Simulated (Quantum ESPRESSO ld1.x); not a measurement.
Neutral nobelium, configuration [Rn] 5f13.5 7s2 7p0.5 (fractional occupations, a model configuration). All-electron calculation, Dirac Kohn-Sham, revPBE, spin-unpolarised, spherical densities, point nucleus; open shells are shared between the two j in proportion to 2j + 1. Program: ld1.x of Quantum ESPRESSO 7.5.

Unscreened Slater integrals over Kohn-Sham orbitals (eV). Large and small components are both included.

integral           value
F0(7p3/2,7p3/2)   3.9562
F2(7p3/2,7p3/2)   2.0609
F0(7p3/2,7p1/2)   4.3930
G2(7p3/2,7p1/2)   2.1005
F0(7p3/2,7s1/2)   4.7975
G1(7p3/2,7s1/2)   2.0147
F0(7p3/2,5f7/2)   5.2674
F2(7p3/2,5f7/2)  0.52665
G2(7p3/2,5f7/2)  0.12557
G4(7p3/2,5f7/2)  0.10911
F0(7p1/2,7p1/2)   5.0530
F0(7p1/2,7s1/2)   5.7494
G1(7p1/2,7s1/2)   3.4975
F0(7p1/2,5f7/2)   6.6305
G4(7p1/2,5f7/2)  0.18161
F0(7s1/2,7s1/2)   6.9131
F0(7s1/2,5f7/2)   8.8538
G3(7s1/2,5f7/2)  0.42571
F0(5f7/2,5f7/2)   23.587
F2(5f7/2,5f7/2)   11.554
F4(5f7/2,5f7/2)   7.5139
F6(5f7/2,5f7/2)   5.5094

The run behind this needed 0.99 s of wall time on one thread (processor not recorded).
